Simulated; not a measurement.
Reactions of CH$_{4}$BFSe (`CB(F)[SeH]`).

Calculated with an electronic-structure code (gas phase, PBE0-D4/def2-TZVP geometries, no zero-point term in ΔE). CCSD(T)/CBS adds triple-zeta CCSD(T) − MP2 to the extrapolated MP2 energy (def2 sets, frozen cores). This one scheme is used for every species. Functionals use def2-TZVPP. For Ge, Se outer-core shells are correlated without core-valence functions, which leaves a few kJ/mol of doubt a bond. Scalar relativity is left out up to krypton. One conformer a species, not always the lowest.

| reaction | B2PLYP (kcal/mol) | HF/CBS(def2) (kcal/mol) | PBE0-D4 (kcal/mol) | ωB97M-V (kcal/mol) | CCSD(T)/CBS(def2) (kcal/mol) |
| --- | --- | --- | --- | --- | --- |
| `CB(F)[SeH]` + `[AlH2][BH]Cl` → `CB(F)BCl` + `[AlH2][SeH]` | -15.7 | -17.9 | -14.9 | -15.7 | -15.2 |
| `CB(F)[SeH]` + `C[Si](O)(F)Cl` → `C[Si](F)(Cl)[SeH]` + `CB(O)F` | -5.3 | -5.0 | -6.7 | -6.1 | -5.5 |
| `CB(F)[SeH]` + `C=C=[CH][GeH3]` → `C[B]([GeH3])[SeH]` + `C=C=CF` | 55.8 | 60.0 | 52.6 | 55.2 | 54.4 |
| `CB(F)[SeH]` + `BN(C)[SiH2][SiH3]` → `BN(C)B(C)F` + `[SiH3][SiH2][SeH]` | -11.9 | -14.7 | -12.4 | -12.1 | -11.9 |
| `CB(F)[SeH]` + `C=C[SiH2][SiH3]` → `C=C(C)[SiH2][SiH3]` + `FB[SeH]` | 10.7 | 11.3 | 10.3 | 10.9 | 10.3 |
| `CB(F)[SeH]` + `N[CH](F)[GeH3]` → `CB(F)C(N)F` + `[GeH3][SeH]` | -1.9 | -6.5 | -2.2 | -2.6 | -0.9 |
| `CB(F)[SeH]` + `NC[SiH2]N` → `N[SiH2]C[SeH]` + `CB(N)F` | -26.0 | -26.5 | -25.0 | -26.0 | -25.9 |
| `CB(F)[SeH]` + `OC(F)[SiH3]` → `OC(F)([SiH3])[SeH]` + `CBF` | 27.5 | 29.9 | 27.7 | 26.7 | 27.1 |
| `CB(F)[SeH]` + `F[SiH2]P` → `CB(F)[SiH2]F` + `P[SeH]` | 24.2 | 22.4 | 24.3 | 24.4 | 25.0 |
| `CB(F)[SeH]` + `CC(=O)C(C(C)=O)C(C)C` → `C[Se]B(C)F` + `CCC(C(C)=O)C(C)=O` | 1.4 | 1.3 | 2.2 | 2.8 | 2.8 |

Largest T1 diagnostic: 0.014, for `CCC(C(C)=O)C(C)=O`.

Wall times of runs on species here (5 to 24 atoms): PBE0-D4/def2-TZVPP single point (31 runs), 1.4 to 16 s each on 2 to 5 threads, plus one NVIDIA H100 GPU for 2 of the runs; PBE0-D4/def2-TZVP vibrational analysis (22 runs), 34 s to 5.4 min each on 2 to 4 threads. They ran on various AMD EPYC, Arm Neoverse and Intel Xeon processors (where recorded). Some hosts and some GPUs were shared, so the times are rough. The program was a development build.
